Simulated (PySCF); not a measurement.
Input for PySCF:
```python
from pyscf import gto, scf, mcscf, mrpt
import numpy

mol = gto.Mole()
mol.atom = '''
    Si   -0.000000   -0.000000   -1.090427
    S     0.000000    0.000000    0.954123
'''
mol.basis = '6-31g'
mol.charge = 1
mol.spin = 1
mol.verbose = 4
mol.build()

mf = scf.ROHF(mol)
mf.kernel()
mc = mcscf.CASSCF(mf, 5, 5)
mc.fix_spin_(ss=0.75)
mc.kernel()
occ = numpy.linalg.eigvalsh(mc.fcisolver.make_rdm1(mc.ci, mc.ncas, mc.nelecas))[::-1]
ss = mc.fcisolver.spin_square(mc.ci, mc.ncas, mc.nelecas)[0]
print('natural occupations', occ.round(4), ' <S^2>', round(ss, 4))
e2 = mrpt.NEVPT(mc).kernel()
print('E(NEVPT2) = %.10f' % (mc.e_tot + e2))
```

Task: What is the computed nuclear repulsion energy (CASSCF(5,5)+NEVPT2/6-31G in PySCF)?

Result: 57.9764 Eh

Task: What is the computed NEVPT2 correction (CASSCF(5,5)+NEVPT2/6-31G)?

Result: -0.0582 Eh

Task: Give the number of basis functions at the level CASSCF(5,5)+NEVPT2/6-31G.

Result: 26

The NEVPT2 correction belongs to the state on which the CASSCF converged, with the unpaired electron in a π orbital mostly on S. It isn't shown to be the lowest. The ROHF start had its unpaired electron in a σ orbital instead.
